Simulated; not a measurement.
Program: an electronic-structure code. Geometries: PBE0-D4/def2-TZVP. ΔE: electronic, gas phase. CCSD(T)/CBS adds triple-zeta CCSD(T) − MP2 to the extrapolated MP2 energy (def2 sets, frozen cores). This one scheme is used for every species. DFT in def2-TZVPP. One conformer a species, not always the lowest.

Reaction (formal exchange of groups at a C–C bond): `CC#CC(F)F` + disilane → `FC(F)[SiH2][SiH3]` + `C#CC`

```json
{"species": "`CC#CC(F)F`", "ωB97X-V energy (Eh)": "-354.48306"}
{"species": "`[SiH3][SiH3]`", "ωB97X-V energy (Eh)": "-582.50026"}
{"species": "`FC(F)[SiH2][SiH3]`", "ωB97X-V energy (Eh)": "-820.32126"}
{"species": "`C#CC`", "ωB97X-V energy (Eh)": "-116.66003"}
```

(1) Work out ΔE.

Largest T1 diagnostic among the species: 0.013.

## Answers

(1) ΔE = (-820.32126) + (-116.66003) − (-354.48306) − (-582.50026) = 0.00203 Eh = +1.3 kcal/mol. CCSD(T)/CBS gives +0.7 kcal/mol.

The D4 term adds −0.9 kcal/mol with B3LYP and −0.5 kcal/mol with PBE0; it sums over pairs of atoms, weighted by their polarisabilities, and B3LYP, whose exchange is more repulsive, gets the larger term.

B3LYP here is the variant with VWN-RPA as its local correlation; programs differ in this.

Wall-clock times of runs on species here (7 to 11 atoms): PBE0-D4/def2-TZVPP single point (4 runs), 0.75 to 3.4 s each; CCSD(T)/def2-TZVPP single point (4 runs), 6.5 s to 3 min each. They ran on 2 to 4 threads of AMD EPYC 7R43 or Arm Neoverse V1 (where recorded). Some hosts were shared with other jobs. The program was a development build.
